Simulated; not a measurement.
Species: Nd+. Configuration: [Xe] 4f4 6s1 (the NIST ground configuration).

Method: Dirac Kohn-Sham, PBE, spin-unpolarised, spherical densities, point nucleus; open shells are shared between the two j in proportion to 2j + 1; computed with a radial shooting solver on a logarithmic mesh with Libxc functionals.

Energy parts (eV):
part                      energy
total                 -262036.45
kinetic                282617.03
electron-nucleus      -639930.54
Hartree                101344.45
exchange-correlation    -6067.40

Orbitals (lengths in bohr, moments of r in powers of bohr):
orbital     occ.  eigenvalue (eV)   <1/r>
1s1/2          2        -43369.25   66.06
2s1/2          2        -7016.429   15.64
2p1/2          2        -6637.849   15.61
2p3/2          4        -6117.766   14.03
3s1/2          2        -1526.820   5.665
3p1/2          2        -1365.256   5.578
3p3/2          4        -1261.430   5.182
3d3/2          4        -980.2875   5.051
3d5/2          6        -957.8458   4.951
4s1/2          2        -308.3410   2.352
4p1/2          2        -247.3830   2.247
4p3/2          4        -224.8777   2.115
4d3/2          4        -124.7580   1.894
4d5/2          6        -120.7826   1.861
5s1/2          2         -46.3690  0.9014
5p1/2          2         -30.1491  0.7903
5p3/2          4         -27.1215  0.7436
6s1/2          1          -8.1961  0.3132
4f5/2    1.71429          -7.8708   1.256
4f7/2    2.28571          -7.4656   1.240

The highest occupied level is 4f7/2 at -7.466 eV. Summed over all electrons, <r^2> = 61.01 bohr^2, which gives a Langevin (diamagnetic) susceptibility term of -48.3 x 10^-6 cm^3/mol.

The run behind this needed 0.19 s on one thread (processor not recorded).
